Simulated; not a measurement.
Species: CH2BN2, SMILES `N#C[B-]N` (charge -1, multiplicity 1).

Give a relaxed geometry from PBE0-D3(BJ)/def2-TZVPD.

One answer among several that fit: the end point of this relaxation (other conformers can exist; outside a Z-matrix the atoms follow the SMILES, hydrogens last).
Cartesian coordinates (Å) in one orientation:
```xyz
6

N      2.492    -0.001    -0.495
C      1.415    -0.100    -0.061
B      0.055    -0.290     0.674
N     -1.030     0.045    -0.175
H     -0.954     0.367    -1.137
H     -1.979    -0.020     0.140
```
